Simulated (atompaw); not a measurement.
**Scattering properties, PAW (atompaw) potential for polonium (Po)**

- Element: polonium
- Generator: atompaw 4.2.0.5
- Type: PAW
- Functional: PBE
- Relativity: scalar-relativistic
- Frozen core: [Xe] 4f14 5d10
- Valence charge: 6
- Reference configuration: 6s2 6p3 (charge +1)
- Partial waves: 6s (bound): rc 1.85 bohr; 6s channel at -0.05 Ry: rc 1.85 bohr; 6p (bound): rc 1.85 bohr; 6p channel at -0.65 Ry: rc 1.85 bohr; 6d channel at 0.45 Ry: rc 1.85 bohr; 6d channel at 1.25 Ry: rc 1.85 bohr
- Local potential: troulliermartins scheme with l = 3 at 0.5 Ry, radius 1.35 bohr
- Core correction: smooth core density matched at 1.00 bohr
- Augmentation charge: besselshape compensation charge, radius 1.60 bohr; PAW radius 1.85 bohr; waves and projectors: custom polynom vanderbiltortho

The phase is arctan(r·u′/u) with u = r·R(r), unwrapped; energies in Ry, scanned from -4 to 5 Ry. A pole is an energy at which the radial function vanishes at the test radius. The pseudo phase is shifted by a multiple of π to meet the all-electron one at the reference energy, and phase errors are pseudo minus all-electron; the curves can meet again beyond the range given. Levels narrower than the energy grid can be missing from the lists of poles.

```csv
channel,radius (bohr),reference energy (Ry),"poles, all-electron","poles, pseudo",unbroken range about the reference energy with phases within 0.05 rad,phase error 1 Ry above the reference energy (rad)
s,1.85,-1.84,3.42,3.39,the whole range,-0.000
p,1.85,-0.95,none,none,the whole range,-0.000
d,1.85,0.45,-2.27,-2.28,the whole range,+0.000
```

Note: ghost states, extra bound levels that the all-electron valence spectrum of the same l lacks: s at -420.2 eV, p at -122.9 eV, d at -41.9 eV. A true bound ghost makes a file unfit for plane-wave use.

Phases in the p channel:

```tsv
E (Ry)	all-electron	pseudo
-4.00	1.258	1.257
-3.76	1.243	1.243
-3.52	1.227	1.226
-3.28	1.209	1.209
-3.04	1.189	1.188
-2.80	1.166	1.166
-2.56	1.140	1.139
-2.32	1.109	1.109
-2.08	1.074	1.074
-1.84	1.032	1.032
-1.60	0.982	0.982
-1.36	0.921	0.921
-1.12	0.845	0.845
-0.88	0.750	0.750
-0.64	0.629	0.629
-0.40	0.476	0.476
-0.16	0.287	0.287
0.08	0.063	0.063
0.32	-0.179	-0.179
0.56	-0.413	-0.413
0.80	-0.617	-0.617
1.04	-0.784	-0.784
1.28	-0.917	-0.917
1.52	-1.021	-1.022
1.76	-1.104	-1.105
2.00	-1.171	-1.171
2.24	-1.225	-1.226
2.48	-1.270	-1.271
2.72	-1.308	-1.309
2.96	-1.341	-1.342
3.20	-1.368	-1.370
3.44	-1.393	-1.394
3.68	-1.414	-1.416
3.92	-1.433	-1.435
4.16	-1.450	-1.453
4.40	-1.466	-1.468
4.64	-1.480	-1.483
4.88	-1.493	-1.496
```

The phases are scanned on a grid, which can step over a narrow ghost, so a range of agreement may be shorter than given.

The atompaw run behind this needed 6.8 s of wall time on one thread (processor not recorded).
